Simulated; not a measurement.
Reactions of H8OSi3, SMILES `O[SiH]([SiH3])[SiH3]`.

Isolated molecules relaxed with PBE0-D4/def2-TZVP; ΔE leaves out vibrations. CBS: MP2 limit from def2 TZ/QZ plus the TZ coupled-cluster correction, frozen cores. This one scheme is used for every species. Functionals use def2-TZVPP. Open shells (•) are unrestricted, without spin–orbit coupling. Scalar relativity is left out up to krypton. One conformer a species, not always the lowest.

| reaction | CCSD(T)/CBS(def2) (kcal/mol) |
| --- | --- |
| `O[SiH]([SiH3])[SiH3]` → `O[SiH]` + disilane | 41.6 |
| `O[SiH]([SiH3])[SiH3]` + `O[SiH2][SiH2]S` → `O[SiH]([SiH3])[SiH2]S` + `O[SiH2][SiH3]` | -0.3 |
| `O[SiH]([SiH3])[SiH3]` + `OC[SiH2]Cl` → trisilane + `OC(O)[SiH2]Cl` | 30.4 |
| `O[SiH]([SiH3])[SiH3]` + CH₄ → `C[SiH]([SiH3])[SiH3]` + H₂O | 18.5 |
| `O[SiH]([SiH3])[SiH3]` + H–F → `F[SiH]([SiH3])[SiH3]` + H₂O | ? |
| `O[SiH]([SiH3])[SiH3]` + `FC[O][ZnH]` → `O[Si](F)([SiH3])[SiH3]` + `C[O][ZnH]` | -38.8 |
| `O[SiH]([SiH3])[SiH3]` + `CC=N` → `C/C=N\[SiH3]` + `O[SiH2][SiH3]` | ? |
| `O[SiH]([SiH3])[SiH3]` + `BN(C)[SiH2]F` → `O[SiH](F)[SiH3]` + `BN(C)[SiH2][SiH3]` | -1.0 |
| `O[SiH]([SiH3])[SiH3]` + `[OH]`• → `O[Si]([SiH3])[SiH3]`• + H₂O | ? |
| `O[SiH]([SiH3])[SiH3]` + H₂ → `O[SiH2][SiH3]` + SiH₄ | -4.6 |

(1) Fill in the missing values. (Best estimate.)

Largest T1 diagnostic: 0.017, for `C[O][ZnH]`.

Results:

(1) The calculation gave: `O[SiH]([SiH3])[SiH3]` + H–F → `F[SiH]([SiH3])[SiH3]` + H₂O: -9.9 kcal/mol; `O[SiH]([SiH3])[SiH3]` + `CC=N` → `C/C=N\[SiH3]` + `O[SiH2][SiH3]`: -6.7 kcal/mol; `O[SiH]([SiH3])[SiH3]` + `[OH]`• → `O[Si]([SiH3])[SiH3]`• + H₂O: -35.2 kcal/mol.

Wall-clock times of runs on species here (2 to 15 atoms): PBE0-D4/def2-TZVPP single point (26 runs), 0.05 to 8.5 s each on 2 to 4 threads; CCSD(T)/def2-TZVPP single point (24 runs), 0.1 s to 18 min each on 2 to 4 threads, plus one NVIDIA H100 GPU for one of the runs. They ran on various AMD EPYC, Arm Neoverse and Intel Xeon processors (where recorded). Some hosts and some GPUs were shared with other jobs. The program was a development build.
